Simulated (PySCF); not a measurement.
Structure problem from calculated spectra and properties.

Formula: C7H14InNO.

* Dipole: 2.78 D [PBE0/def2-SVPD]
* UV, first state: lowest singlet excitation: 4.29 eV (289 nm, f = 0.142) [TDDFT PBE0/def2-SVPD]
* 13C NMR: chemical shifts (computed TMS as zero) by class: 178.3 (1 C), 161.5 (1 C), 93.2 (1 C), 28.9 (1 C), 28.8 (1 C), -7.8 (2 C) ppm [GIAO KT2/pcSseg-1 (def2-TZVP on In)]
* NMR, other nuclei: isotropic shieldings of nuclei other than C and H, by class: 84 (1 N), 18 (1 O) ppm [GIAO KT2/pcSseg-1 (def2-TZVP on In)]
* Rotational structure: rotational constants A, B, C: 1.145, 0.646, 0.526 GHz [PBE0-D3(BJ)/def2-SVP]
* Polarisability: 136.8 au [PBE0/def2-SVPD]
* 1H NMR: chemical shifts (computed TMS as zero) by class: 4.91 (1 H), 4.63 (1 H), 1.88 (3 H), 1.76 (3 H), -0.14 (6 H) ppm [GIAO KT2/pcSseg-1 (def2-TZVP on In)]
* Triplet: lowest triplet excitation (Tamm–Dancoff): 2.94 eV [TDA PBE0/def2-SVPD]

Gas-phase values; electronic properties from PySCF, density fitting. Levels stand in brackets. The structure is a single PBE0-D3(BJ)/def2-SVP conformer in the gas phase; no vibrational or solvent corrections. Atoms past krypton carry effective core potentials; spin–orbit coupling is left out. NMR classes are plain means over equivalent atoms (diastereotopic ones count apart unless rotation or inversion swaps them), as if these changed places fast.

Question: Give a SMILES that accounts for the data.

Answer: 7 carbons fall into 6 classes; from least to most shielded: carbon bonded to 2 C and O (178.3 ppm), carbon bonded to 2 C and N (161.5 ppm), carbon bonded to 2 C and H (93.2 ppm), carbon bonded to C and 3 H (28.9 ppm), carbon bonded to C and 3 H (28.8 ppm), carbon bonded to In and 3 H (-7.8 ppm, 2 C). Hydrogen classes from least to most shielded: 1 H on a nitrogen bonded to C, In and H (4.91 ppm), 1 H on a carbon bonded to 2 C and H (4.63 ppm), 3 H on a carbon bonded to C and 3 H (1.88 ppm), 3 H on a carbon bonded to C and 3 H (1.76 ppm, a mean of values up to 0.5 ppm apart in this geometry), 6 H on 2 like atoms (carbon bonded to In and 3 H) (-0.14 ppm). The other shieldings belong to: 84 ppm, nitrogen bonded to C, In and H; 18 ppm, oxygen bonded to C and In. By its constants the optimised geometry is an asymmetric top. Structure: InMe2(acnac) (`CC1=CC(C)=[NH]->[In]([CH3])([CH3])[O]1`). The assignments are read from this structure; whether some other isomer fits the data as well wasn't checked. NMR values of atoms bound to In lack the spin–orbit term that these neighbours bring.

Wall time of the runs with 24 atoms in the input: KT2/pcSseg-1 In:def2-TZVP NMR shielding, 74 s; TDDFT PBE0/def2-SVPD, 1.9 min; PBE0-D3(BJ)/def2-SVP geometry optimisation, 4.1 min. They ran on one thread of Intel Xeon 6975P-C. This isn't a like-for-like benchmark. The hosts were shared, so the times are rough.
